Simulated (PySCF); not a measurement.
The aim was a calculation of C2H5Se (SMILES CC[Se]), doublet, geometry from GFN2-xTB with CASSCF(3,5)/6-31G* (PySCF).

PySCF was given this input:
```python
from pyscf import gto, scf, mcscf
import numpy

mol = gto.M(
    atom='''
C    -2.059763   -0.440866    0.161095
C    -0.652739   -0.999573    0.223909
Se    0.719171    0.375010   -0.100690
H    -2.260999   -0.013121   -0.818813
H    -2.779253   -1.236619    0.346378
H    -2.200135    0.334649    0.911129
H    -0.498775   -1.770981   -0.531535
H    -0.437635   -1.421626    1.206290
''',
    basis='6-31g*',
    charge=0,
    spin=1,
    verbose=4,
)

mf = scf.ROHF(mol)
mf.kernel()
mc = mcscf.CASSCF(mf, 5, 4)
mc.fix_spin_(ss=0.75)
mc.kernel()
occ = numpy.linalg.eigvalsh(mc.fcisolver.make_rdm1(mc.ci, mc.ncas, mc.nelecas))[::-1]
ss = mc.fcisolver.spin_square(mc.ci, mc.ncas, mc.nelecas)[0]
print('natural occupations', occ.round(4), ' <S^2>', round(ss, 4))
```

Output, abridged:

```
initial guess = minao
damping factor = 0
level_shift factor = 0
DIIS = <class 'pyscf.scf.diis.CDIIS'>
diis_start_cycle = 1
diis_space = 8
diis_damp = 0
SCF conv_tol = 1e-09
SCF conv_tol_grad = None
SCF max_cycles = 50
direct_scf = True
direct_scf_tol = 1e-13
num. doubly occ = 25  num. singly occ = 1
Set gradient conv threshold to 3.16228e-05
init E= -2477.40000970612
  HOMO = -0.254178851198475  LUMO = 0.0724599853213652  gap/eV = 8.88830
cycle= 1 E= -2478.11212663729  delta_E= -0.712  |g|= 0.316  |ddm|= 1.72
  HOMO = -0.171425195703026  LUMO = 0.143691313053931  gap/eV = 8.57476
cycle= 2 E= -2478.15654220112  delta_E= -0.0444  |g|= 0.179  |ddm|= 0.377
  HOMO = -0.187510521371475  LUMO = 0.163926432091993  gap/eV = 9.56309
cycle= 3 E= -2478.16578818043  delta_E= -0.00925  |g|= 0.039  |ddm|= 0.156
  HOMO = -0.186528186476489  LUMO = 0.164739077273802  gap/eV = 9.55847
cycle= 4 E= -2478.16644150738  delta_E= -0.000653  |g|= 0.00839  |ddm|= 0.0492
  HOMO = -0.184779190833661  LUMO = 0.165502262125211  gap/eV = 9.53164
cycle= 5 E= -2478.16646215913  delta_E= -2.07e-05  |g|= 0.00178  |ddm|= 0.00877
  HOMO = -0.184865453276708  LUMO = 0.165426461414008  gap/eV = 9.53193
cycle= 6 E= -2478.16646436989  delta_E= -2.21e-06  |g|= 0.000609  |ddm|= 0.0042
  HOMO = -0.185103701189046  LUMO = 0.165314339660756  gap/eV = 9.53536
cycle= 7 E= -2478.16646456374  delta_E= -1.94e-07  |g|= 0.000226  |ddm|= 0.00109
  HOMO = -0.185078520455699  LUMO = 0.165334543262701  gap/eV = 9.53523
cycle= 8 E= -2478.16646460026  delta_E= -3.65e-08  |g|= 4.77e-05  |ddm|= 0.000534
  HOMO = -0.185087212595835  LUMO = 0.165328988850897  gap/eV = 9.53531
cycle= 9 E= -2478.16646460231  delta_E= -2.05e-09  |g|= 1.24e-05  |ddm|= 0.000116
  HOMO = -0.185088240142534  LUMO = 0.165328222155706  gap/eV = 9.53532
cycle= 10 E= -2478.16646460245  delta_E= -1.37e-10  |g|= 2.68e-06  |ddm|= 2.92e-05
  HOMO = -0.185088081952038  LUMO = 0.165328267667439  gap/eV = 9.53531
Extra cycle  E= -2478.16646460247  delta_E= -1.59e-11  |g|= 1.17e-06  |ddm|= 4.84e-06
converged SCF energy = -2478.16646460247
Traceback (most recent call last):
  File "input.py", line 25, in <module>
  File "site-packages/pyscf/mcscf/mc1step.py", line 870, in kernel
  File "site-packages/pyscf/mcscf/casci.py", line 875, in check_sanity
  File "site-packages/pyscf/mcscf/casci.py", line 825, in ncore
AssertionError
```

### Question
Diagnose this run.

### Answer
The active electrons leave an odd number for the core. The run stops with an error: `AssertionError`. Mend: 3 active electrons.
```diff
 mf.kernel()
-mc = mcscf.CASSCF(mf, 5, 4)
+mc = mcscf.CASSCF(mf, 5, 3)
 mc.fix_spin_(ss=0.75)
```
The mended run converges to -2478.18622 Eh.
